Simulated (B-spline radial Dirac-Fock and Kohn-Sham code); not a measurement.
# What relativity does to the binding energies of Ra⁶⁺

System: the Ra⁶⁺ ion, 1s2 2s2 2p6 3s2 3p6 3d10 4s2 4p6 4d10 4f14 5s2 5p6 5d10 6s2 6p2.

Both columns are ΔSCF binding energies of the configuration average from a radial finite-basis atomic code: non-relativistic Hartree-Fock with a point nucleus, and Dirac-Fock with a finite nucleus and the Coulomb interaction alone, averaged over the two j levels with weights 2j+1.

```csv
shell,Hartree-Fock (eV),Dirac-Fock (eV),shift (eV),shift (%)
1s,92199.4,104616.9,+12417.46,+13.47
2s,16006.2,19400.8,+3394.61,+21.21
2p,15436.2,16596.2,+1160.03,+7.51
3s,4059.8,4924.1,+864.30,+21.29
3p,3784.5,4113.2,+328.70,+8.69
3d,3276.0,3246.9,-29.05,-0.89
4s,1068.3,1296.0,+227.69,+21.31
4p,942.5,1023.5,+80.99,+8.59
4d,710.5,698.4,-12.11,-1.70
4f,389.7,358.5,-31.24,-8.02
5s,283.6,333.4,+49.81,+17.56
5p,234.5,248.3,+13.80,+5.89
5d,148.9,143.2,-5.76,-3.86
6s,89.24,99.83,+10.58,+11.86
6p,76.18,78.60,+2.42,+3.18
```

Relativity binds 1s, 2s, 2p, 3s, 3p, 4s, 4p, 5s, 5p, 6s, 6p more strongly, among those listed most of all 4s in relative terms, and 3d, 4d, 4f, 5d more weakly, because the contracted s and p shells screen the nucleus better.

Values without a named source are computed, but for edge energies of neutral atoms, which are taken from tables.
